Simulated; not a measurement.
Fm95+, 5 electrons, occupied as [He] 2s2 2p1. Calculated with a radial shooting solver on a logarithmic mesh with Libxc functionals: Dirac Kohn-Sham, LB94 model potential, spin-unpolarised, spherical densities, finite nucleus; open shells fill j = l - 1/2 first; Fermi nuclear charge, rms radius 5.89 fm (estimated from 0.836 A^(1/3) + 0.57 fm).

Normalised radial functions P(r) = r R(r) (large component), r in bohr:

```
   r/bohr * 1s1/2, o 2s1/2 (the largest magnitude, 7.32, reaches the edge; | marks zero, & curves that meet)
0.0006021                             |   o    *
0.0007966                             |    o     *
 0.001054                             |     o      *
 0.001395                             |      o        *
 0.001831                             |       o         *
 0.002422                             |       o            *
 0.003205                             |        o             *
  0.00424                             |         o              *
  0.00561                             |        o                 *
 0.007364                             |       o                  *
 0.009744                             |     o                   *
  0.01289                             | o                    *
  0.01706                          o  |                 *
  0.02257                    o        |            *
  0.02986               o             |       *
   0.0392            o                |   *
  0.05186             o               |*
  0.06862                  o          *
   0.0908                       o     *
   0.1201                           o *
   0.1577                             &
```

1s1/2: eigenvalue -156313 eV, 0 radial nodes, <r> = 0.0120 bohr, 90 % of the charge inside 0.0224 bohr. 2s1/2: eigenvalue -39554 eV, 1 radial node at r = 0.0143 bohr, <r> = 0.0480 bohr, 90 % of the charge inside 0.0763 bohr.

Run time: the run behind this took 0.03 s of wall time on one thread (processor not recorded).
